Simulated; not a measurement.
Problem. Coulomb parameter of the 5f shell of neutral fermium in the model configuration [Rn] 5f10 7s2 7p2, as a second difference U = [E(n + 0.5) + E(n - 0.5) - 2 E(n)] / (0.5)^2 with all orbitals relaxed. "Bare": the charge of the atom changes with n. "Screened": the 7p shell takes up the change at fixed total charge, which measures U(5f,5f) + U(7p,7p) - 2 U(5f,7p). Calculated with a radial shooting solver on a logarithmic mesh with Libxc functionals: Dirac Kohn-Sham, BLYP, spin-unpolarised, spherical densities, point nucleus; open shells are shared between the two j in proportion to 2j + 1. Estimate both.

Solution. U(bare) = 12.776 eV, U(screened by 7p) = 6.875 eV, against the Slater integral F0(5f,5f) = 23.534 eV with frozen orbitals. The step up makes a negative ion, whose loosely bound charge lowers the bare value.

Run times: 5 timed runs behind this took 0.3 to 0.31 s of wall time each (median 0.31 s), on one thread (processor not recorded).
